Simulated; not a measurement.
All-electron atom: Fm3+ in [Rn] 5f11 (the NIST ground configuration). Method: scalar-relativistic Kohn-Sham, r2SCAN, spin-polarised, spherical densities, finite nucleus; open shells are filled with parallel spins first (spin-orbit coupling, left out, can overturn this in heavy ions); meta-GGA in the generalised Kohn-Sham scheme; Fermi nuclear charge, rms radius 5.89 fm (estimated from 0.836 A^(1/3) + 0.57 fm); computed with a radial shooting solver on a logarithmic mesh with Libxc functionals.

Local quantities along the radius. ELF = 1/(1 + alpha^2) is the electron localisation function; alpha = (tau - tau_W)/tau_unif compares the Pauli kinetic energy density with that of the uniform gas (summed over spins); r v_xc is r times the local exchange-correlation potential of spin up (hartree bohr, multiplicative part alone). tau is taken from the large components.

r (bohr)	ELF	alpha	r v_xc
0.001282	0.999	0.02317	-0.2331
0.001752	0.999	0.02959	-0.2781
0.002393	0.998	0.04021	-0.3321
0.003269	0.997	0.05921	-0.3946
0.004431	0.991	0.09525	-0.4628
0.006053	0.970	0.1754	-0.5407
0.008269	0.881	0.3669	-0.6190
0.0113	0.608	0.8035	-0.5872
0.01543	0.351	1.359	-0.5913
0.02108	0.417	1.183	-0.7145
0.02881	0.675	0.6933	-0.9557
0.03935	0.736	0.5991	-1.074
0.05376	0.482	1.037	-1.031
0.07345	0.379	1.280	-1.062
0.1003	0.668	0.7054	-1.481
0.1371	0.578	0.8545	-1.449
0.1858	0.328	1.432	-1.257
0.2538	0.677	0.6905	-1.834
0.3467	0.580	0.8508	-1.656
0.4737	0.309	1.495	-1.283
0.6471	0.639	0.7512	-1.768
0.8841	0.495	1.011	-1.609
1.208	0.477	1.048	-1.498
1.65	0.539	0.9255	-1.309
2.254	0.282	1.596	-0.7810
3.08	0.025	6.237	-0.3828
4.207	0.000	60.36	-0.1426

On this mesh the ELF has minima near r = 0.018, 0.063, 0.19, 0.47, 1.0 bohr, which separate the shells, and maxima near 0.034 (0.74), 0.12 (0.70), 0.30 (0.71), 0.65 (0.64), 1.7 (0.54).

Self-consistent cycle (total energy in hartree, residual of the potential): 1: -34658.84626, 3e+01; 2: -34688.72762, 1e+01; 3: -34694.95025, 2e+00; 4: -34694.83640, 1e+00; 5: -34695.17511, 4e-01; 6: -34695.26148, 8e-02; 7: -34695.26511, 9e-03; 8: -34695.26512, 5e-03; 9: -34695.26513, 2e-04; 10: -34695.26513, 1e-04; 11: -34695.26513, 3e-05; 12: -34695.26513, 7e-06.

The calculation behind this took 0.34 s of wall time on one thread (processor not recorded).
